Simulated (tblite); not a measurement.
Structures optimised with GFN2-xTB, isolated species. One conformer each, none proved a minimum here. Atom numbers follow the mapped SMILES. Open shells are treated by occupation alone.

Question: Order the C–N distances, shortest first.
A. C6–N7 in `[CH3:1][CH2:2][C@@H:3]1[CH:4]=[CH:5][C@H:6]1[NH:7][CH:8]=[O:9]` with C1–C2–C3–C4 171°, C5–C6–N7–C8 -152°, C6–N7–C8–O9 2°
B. N1–C2 in `[N:1]#[C:2][C@@H:3]1/[CH:4]=[CH:5]\[CH2:6][C@@H:7]([F:8])/[CH:9]=[CH:10]\[CH2:11]1` with C2–C3–C4–C5 -75°, C4–C5–C6–C7 -87°, C5–C6–C7–F8 -90°, C6–C7–C9–C10 49°
C. C6–N8 in `[CH3:1][C:2]#[C:3][C@@H:4]([CH3:5])[C:6](=[O:7])[NH:8][CH3:9]` with C3–C4–C6–O7 143°, C4–C6–N8–C9 180°

Answer: B (1.143 Å), C (1.349 Å), A (1.438 Å).

- 1.143 Å: drawn triple, nitrile nitrogen to nitrile carbon
- 1.349 Å: drawn single, amide carbonyl carbon to amide nitrogen
- 1.438 Å: drawn single, sp3 carbon bound to nitrogen to amide nitrogen

Question: Order the C–C distances, shortest first.
A. C1–C2 in `[CH3:1][CH:2]([CH3:3])[SiH2:4][C@H:5]([Cl:6])[CH2:7][SiH3:8]` with C1–C2–Si4–C5 -62°, C2–Si4–C5–Cl6 -65°, Si4–C5–C7–Si8 170°
B. C2–C3 in `[C:1]#[C:2]/[CH:3]=[CH:4]\[CH2:5][CH2:6][OH:7]` (doublet state) with C1–C2–C3–C4 83°, C3–C4–C5–C6 116°, C4–C5–C6–O7 174°, C5–C6–O7–H 60°
C. C3–C6 in `[CH3:1][CH2:2][C@@H:3]1[CH:4]=[CH:5][C@H:6]1[NH:7][CH:8]=[O:9]` with C1–C2–C3–C4 171°, C5–C6–N7–C8 -152°, C6–N7–C8–O9 2°
D. C3–C4 in `[N:1]#[C:2][C@@H:3]1/[CH:4]=[CH:5]\[CH2:6][C@@H:7]([F:8])/[CH:9]=[CH:10]\[CH2:11]1` with C2–C3–C4–C5 -75°, C4–C5–C6–C7 -87°, C5–C6–C7–F8 -90°, C6–C7–C9–C10 49°

Answer: B (1.415 Å), D (1.515 Å), A (1.528 Å), C (1.567 Å).

- 1.415 Å: drawn single, ends: carbon bonded to 2 C; carbon bonded to 2 C and H
- 1.515 Å: drawn single, sp3 carbon next to a nitrile to alkene CH carbon, in a 8-membered ring
- 1.528 Å: drawn single, methyl carbon to sp3 carbon bound to silicon
- 1.567 Å: drawn single, allylic carbon to sp3 carbon bound to nitrogen, in a 4-membered ring

Question: Order these C–C–N angles, narrowest first.
A. N1–C2–C3 in `[N:1]#[C:2][C@@H:3]1/[CH:4]=[CH:5]\[CH2:6][C@@H:7]([F:8])/[CH:9]=[CH:10]\[CH2:11]1` with C2–C3–C4–C5 -75°, C4–C5–C6–C7 -87°, C5–C6–C7–F8 -90°, C6–C7–C9–C10 49°
B. C3–C6–N7 in `[CH3:1][CH2:2][C@@H:3]1[CH:4]=[CH:5][C@H:6]1[NH:7][CH:8]=[O:9]` with C1–C2–C3–C4 171°, C5–C6–N7–C8 -152°, C6–N7–C8–O9 2°
C. C4–C6–N8 in `[CH3:1][C:2]#[C:3][C@@H:4]([CH3:5])[C:6](=[O:7])[NH:8][CH3:9]` with C3–C4–C6–O7 143°, C4–C6–N8–C9 180°

Answer: C (113.6°), B (117.6°), A (178.1°).

The numbers are calculated, not measured.

Time and hardware: 5 timed runs behind this (GFN2-xTB geometry optimisation; inputs of 14 to 23 atoms) took 0.6 to 3.6 s of wall time each (median 0.9 s), on one thread of various Arm Neoverse and Intel Xeon processors. The hosts were shared with other jobs.
